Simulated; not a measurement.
Ti (SMILES [Ti]), triplet.

The program was given this input:
Input:
```yaml
crystal:
  periodic: [false, false, false]
  atoms:
    - {symbol: Ti, position_ang: [0.00000000, 0.00000000, 0.00000000]}
basis:
  gaussian:
    orbitals: 6-31G
hamiltonian:
  xc: pbe
magnetization: {spin_polarized: false, initial_magnetization: 2}
```

Problem. What does this run give for the <S^2>, total energy, number of basis functions?

Solution. 
- <S^2> = 2.000
- total energy = -849.0327 Eh
- number of basis functions = 29
